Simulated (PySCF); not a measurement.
**A survey of 31P NMR shifts**

All values are calculated (PySCF 2.14.0 with density-fitted response routines): σ from GIAO-PBE0/pcSseg-1, GFN2-xTB structure. No solvent, one computed conformer, equivalent nuclei averaged, relativity neglected.

Shieldings were converted by a linear fit to measured shifts: 31P: δ = 270.09 − 0.828σ (rms 18.1 ppm, 64 shifts vs H3PO4, solution or neat liquid). Occasional misses reach two or three times the rms, and more in compound classes unlike the fitted ones.

Q: Give the 31P shifts of `C=Cc1cpcpc1C(C)=O`, `C=Cc1pcpcc1C(C)=O`, `CP1(=N[SiH3])CCCCC1`, `CCc1pcpc(C#N)p1`, `C=C(C)[P@@](=O)(O)C(F)=C(F)F`.

A: 
```json
{"compound": "[CH2:1]=[CH:2][c:3]1[cH:4][p:5][cH:6][p:7][c:8]1[C:9]([CH3:10])=[O:11]", "environment": "P5: phosphorus bonded to 2 C, in a 6-membered ring", "δ (ppm)": "242.3"}
{"compound": "[CH2:1]=[CH:2][c:3]1[cH:4][p:5][cH:6][p:7][c:8]1[C:9]([CH3:10])=[O:11]", "environment": "P7: phosphorus bonded to 2 C, in a 6-membered ring", "δ (ppm)": "241.5"}
{"compound": "[CH2:1]=[CH:2][c:3]1[p:4][cH:5][p:6][cH:7][c:8]1[C:9]([CH3:10])=[O:11]", "environment": "P4: phosphorus bonded to 2 C, in a 6-membered ring", "δ (ppm)": "234.7"}
{"compound": "[CH2:1]=[CH:2][c:3]1[p:4][cH:5][p:6][cH:7][c:8]1[C:9]([CH3:10])=[O:11]", "environment": "P6: phosphorus bonded to 2 C, in a 6-membered ring", "δ (ppm)": "219.2"}
{"compound": "CP1(=N[SiH3])CCCCC1", "environment": "phosphorus bonded to 3 C, N, in a 6-membered ring", "δ (ppm)": "-6.4"}
{"compound": "[CH3:1][CH2:2][c:3]1[p:4][cH:5][p:6][c:7]([C:8]#[N:9])[p:10]1", "environment": "P10: phosphorus bonded to 2 C, in a 6-membered ring", "δ (ppm)": "253.2"}
{"compound": "[CH3:1][CH2:2][c:3]1[p:4][cH:5][p:6][c:7]([C:8]#[N:9])[p:10]1", "environment": "P6: phosphorus bonded to 2 C, in a 6-membered ring", "δ (ppm)": "243.0"}
{"compound": "[CH3:1][CH2:2][c:3]1[p:4][cH:5][p:6][c:7]([C:8]#[N:9])[p:10]1", "environment": "P4: phosphorus bonded to 2 C, in a 6-membered ring", "δ (ppm)": "226.7"}
{"compound": "C=C(C)[P@@](=O)(O)C(F)=C(F)F", "environment": "phosphorus bonded to 2 C, 2 O", "δ (ppm)": "19.0"}
```

Q: Match the shifts 206.6, 25.2, -12.5, -233.0, -249.6 ppm to `CP(C)(=N)c1ccsc1`, `Cc1pcsc1N(C)C`, `C=NCC(C)(C)C[SiH2]P`, `C[C@@H]1CCN([Si@@H](C)P)C1`, `COCP(C)(C)=S`.

A: 206.6: Cc1pcsc1N(C)C (phosphorus bonded to 2 C, in a 5-membered ring); 25.2: COCP(C)(C)=S (phosphorus bonded to 3 C, S); -12.5: CP(C)(=N)c1ccsc1 (phosphorus bonded to 3 C, N); -233.0: C[C@@H]1CCN([Si@@H](C)P)C1 (phosphorus bonded to Si, 2 H); -249.6: C=NCC(C)(C)C[SiH2]P (phosphorus bonded to Si, 2 H).

Timing: 10 timed runs behind this (PBE0/pcSseg-1 NMR shielding; inputs of 16 to 25 atoms) took 29 s to 2.1 min of wall time each (median 59 s), on one thread of various Arm Neoverse and Intel Xeon processors (where recorded). Some hosts were shared with other jobs.
